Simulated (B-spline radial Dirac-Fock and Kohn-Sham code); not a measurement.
Compton profile of Db⁸⁸⁺

System: dubnium as Db⁸⁸⁺, configuration 1s2 2s2 2p6 3s2 3p5 (predicted ground configuration).

Method: the impulse approximation on Dirac-Fock densities. Computed with a radial B-spline solver. pz is in atomic units of momentum; subshell profiles are per electron, for a selection of subshells; open shells are spread over both j values by their weights.

```csv
pz,J total,J 2s1/2,J 2p1/2,J 3p1/2,J 3p3/2
7,0.3087,0.0194,0.0100,0.0246,0.0273
10,0.2672,0.0176,0.00998,0.0222,0.0234
15,0.1929,0.0139,0.00977,0.0155,0.0139
20,0.1368,0.0101,0.00932,0.00845,0.00607
30,0.08194,0.00436,0.00772,0.00177,0.00166
40,0.05393,0.00160,0.00572,0.00103,0.00154
60,0.02326,0.000511,0.00261,0.000794,0.000684
100,0.006564,0.000407,0.000522,0.000181,6.99e-05
```

Question: What is the peak value J(0), and which subshell contributes most to it?

Answer: J(0) = 0.3534. The 3p3/2 subshell gives the largest part, 27 %.

Mean momentum ⟨p⟩ by subshell (a.u.): 1s1/2 148, 2s1/2 52.9, 2p1/2 67.5, 2p3/2 49.0, 3s1/2 27.2, 3p1/2 32.0, 3p3/2 26.6.
